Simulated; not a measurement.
Reaction (ligand exchange at the In–Se bond): `[CH3][In]([F])[SeH]` + `O[SiH3]` → `[CH3][In]([F])[O][SiH3]` + H₂Se

Gas-phase electronic energies from the program, PBE0-D4/def2-TZVP geometries. CCSD(T)/CBS is the MP2 limit (def2-TZVPP, def2-QZVPP) plus CCSD(T) − MP2 in def2-TZVPP, frozen cores. Elements past krypton have def2 core potentials. For In, Se outer-core shells are correlated without core-valence functions, which leaves a few kJ/mol of doubt a bond. Scalar relativity is left out up to krypton. One conformer a species, not always the lowest.

| species | CCSD(T)/def2-TZVPP energy (Eh) |
| --- | --- |
| `[CH3][In]([F])[SeH]` | -2729.86159 |
| `O[SiH3]` | -366.62321 |
| `[CH3][In]([F])[O][SiH3]` | -695.14602 |
| H₂Se | -2401.31476 |

Q: Work out ΔE.

A: ΔE = (-695.14602) + (-2401.31476) − (-2729.86159) − (-366.62321) = 0.02402 Eh = +63.1 kJ/mol. CCSD(T)/CBS gives +64.4 kJ/mol.

Largest T1 diagnostic among the species: 0.015.

From r2SCAN to r2SCAN0 (25 % exact exchange), in def2-TZVPP and without D4, ΔE moves by +4.2 kJ/mol. At CCSD(T), def2-SVP lies −11.0 kJ/mol from the extrapolated value and def2-TZVPP −1.4 kJ/mol. Leaving LDA and LC-ωPBE aside and taking each functional with its dispersion term where it has one, the values, not all of them listed here, spread over 16.0 kJ/mol, from B97M-V to HSE06-D4.

Wall times of runs on species here (3 to 11 atoms): PBE0-D4/def2-TZVPP single point (4 runs), 0.56 to 9.5 s each on 2 to 4 threads; PBE0-D4/def2-TZVP vibrational analysis (4 runs), 4.5 s to 3.1 min each on 2 to 4 threads, plus one NVIDIA H100 GPU for one of the runs. The processor was AMD EPYC 7R13 (where recorded). Some hosts and some GPUs were shared, and the program was a development build.
